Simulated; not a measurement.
Reactions of CH$_{4}$OSSn, SMILES `C[S][Sn][OH]`.

Gas-phase electronic energies from the program, PBE0-D4/def2-TZVP geometries. CCSD(T)/CBS adds triple-zeta CCSD(T) − MP2 to the extrapolated MP2 energy (def2 sets, frozen cores). This one scheme is used for every species. def2 core potentials past Kr. For Ge, Sb, Sn, Ti outer-core shells are correlated without core-valence functions, which leaves a few kJ/mol of doubt a bond. Scalar relativity is left out up to krypton. Each species was taken in one conformer, which may not be the lowest.

(1) Order these by ΔE at CCSD(T)/CBS, lowest first. (An estimate is asked.)
A. `C[S][Sn][OH]` + `C[O][Ti]([F])([SH])[Cl]` → `C[O][Sn][S]C` + `[OH][Ti]([F])([SH])[Cl]`
B. `C[S][Sn][OH]` + H₂O → `[OH][Sn][OH]` + CH₃SH
C. `C[S][Sn][OH]` + `[CH3][AlH][GeH3]` → `[CH3][Sn][OH]` + `C[S][AlH][GeH3]`
D. `C[S][Sn][OH]` + `[SiH3][O][SbH2]` → `C[S][Sn][O][SiH3]` + `[OH][SbH2]`
E. `C[S][Sn][OH]` + `NC(F)S` → `[OH][Sn][SH]` + `CSC(N)F`
F. `C[S][Sn][OH]` + `C[CH](C)[SnH3]` → `C[CH](C)[Sn][OH]` + `C[S][SnH3]`

Largest T1 diagnostic: 0.025, for `[OH][Ti]([F])([SH])[Cl]`, so its coupled-cluster energy is less sure.

Answers

(1) E (-26.0 kJ/mol), D (-10.0 kJ/mol), C (+7.5 kJ/mol), B (+23.1 kJ/mol), A (+33.7 kJ/mol), F (+57.8 kJ/mol).

Wall times of runs on species here: PBE0-D4/def2-TZVP vibrational analysis (13 runs), 0.8 s to 3.1 min each. They ran on 2 to 8 threads of various AMD EPYC, Arm Neoverse and Intel Xeon processors (where recorded). Some shared hosts; development build.
